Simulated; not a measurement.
Consider the substitution at a C–N bond: `N/C=C/[SiH3]` + H–F → `F/C=C/[SiH3]` + NH₃.

Calculated with an electronic-structure code (gas phase, PBE0-D4/def2-TZVP geometries, no zero-point term in ΔE). CCSD(T)/CBS is the MP2 limit (def2-TZVPP, def2-QZVPP) plus CCSD(T) − MP2 in def2-TZVPP, frozen cores. This one scheme is used for every species. Double bonds are as drawn, so ΔE can hold a change between cis and trans. Functionals use def2-TZVPP. HSE06 is defined as in plane-wave codes. Each species was taken in one conformer, which may not be the lowest.

CCSD(T)/CBS gives +34.9 kJ/mol.

(1) Another level gave +33.1 kJ/mol. Which?
A. B97M-V/def2-TZVPP
B. HSE06-D4/def2-TZVPP
C. r2SCANh-D4/def2-TZVPP
D. LDA (SPW92)/def2-TZVPP

(2) What do rigid-rotor, harmonic-oscillator terms from PBE0-D4/def2-TZVP frequencies (298.15 K, 1 bar) make of the CCSD(T)/CBS value? (Best estimate.)

Largest T1 diagnostic among the species: 0.012.

Answers

(1) C. r2SCANh-D4 33.1, B97M-V 26.1, HSE06-D4 37.8, LDA (SPW92) 42.0 kJ/mol.

(2) The calculation gave: ΔZPE = +0.4 kJ/mol, ΔH = +35.0 kJ/mol, ΔS = 11 J/(mol·K), ΔG = +31.9 kJ/mol.

From BLYP to BHLYP (50 % exact exchange), in def2-TZVPP and without D4, ΔE moves by +6.0 kJ/mol. At CCSD(T), def2-SVP lies −4.8 kJ/mol from the extrapolated value and def2-TZVPP −3.8 kJ/mol.

CCSD(T)/CBS has its own doubt, a few kJ/mol and more with outer-core shells, so smaller differences from it don't rank the levels.

Wall-clock times of runs on species here (2 to 11 atoms): PBE0-D4/def2-TZVPP single point (4 runs), 0.15 to 3 s each; B97M-V/def2-TZVPP single point (4 runs), 0.45 to 10 s each; PBE0-D4/def2-TZVP relaxation (4 runs), 0.76 to 24 s each; PBE0-D4/def2-TZVP vibrational analysis (4 runs), 1.2 s to 2.4 min each. They ran on 2 threads of various AMD EPYC and Arm Neoverse processors (where recorded). Some hosts were shared, so the times are rough. The program was a development build.
